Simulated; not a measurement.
Reactions of `O[SiH2]S[SiH](Cl)Cl`.

Calculated with an electronic-structure code (gas phase, PBE0-D4/def2-TZVP geometries, no zero-point term in ΔE). CCSD(T)/CBS is the MP2 limit (def2-TZVPP, def2-QZVPP) plus CCSD(T) − MP2 in def2-TZVPP, frozen cores. This one scheme is used for every species. No spin–orbit coupling; open shells (•) take unrestricted orbitals. Scalar relativity is left out up to krypton. Each species was taken in one conformer, which may not be the lowest.

Task: Order these by ΔE at CCSD(T)/CBS, lowest first. (Best estimate.)
A. `O[SiH2]S[SiH](Cl)Cl` + CH₄ → `C[SiH2]S[SiH](Cl)Cl` + H₂O
B. `O[SiH2]S[SiH](Cl)Cl` + `C=C` → `C=C[SiH](Cl)Cl` + `O[SiH2]S`
C. `O[SiH2]S[SiH](Cl)Cl` + `[SiH3]CS` → `O[SiH2]SC[SiH3]` + `S[SiH](Cl)Cl`
D. `O[SiH2]S[SiH](Cl)Cl` + `C[BH][ZnH]` → `O[SiH2][BH][ZnH]` + `CS[SiH](Cl)Cl`
E. `O[SiH2]S[SiH](Cl)Cl` + `C[SiH2]S[SiH2]Cl` → `C[SiH2]S[SiH](Cl)Cl` + `O[SiH2]S[SiH2]Cl`
F. `O[SiH2]S[SiH](Cl)Cl` → `O[SiH2][S]`• + `Cl[SiH]Cl`•
G. `O[SiH2]S[SiH](Cl)Cl` + `NC1(F)CC1` → `O[SiH2]S[Si](F)(Cl)Cl` + `NC1CC1`

Result: G (-45.4 kcal/mol), E (-0.8 kcal/mol), C (+4.2 kcal/mol), B (+14.4 kcal/mol), A (+23.6 kcal/mol), D (+32.8 kcal/mol), F (+95.4 kcal/mol).

Largest T1 diagnostic: 0.014, for `O[SiH2][S]`•.

Wall-clock times of runs on species here: PBE0-D4/def2-TZVP vibrational analysis (12 runs), 0.8 s to 8.4 min each. They ran on 2 to 4 threads of various AMD EPYC and Arm Neoverse processors (where recorded). Some shared hosts; development build.
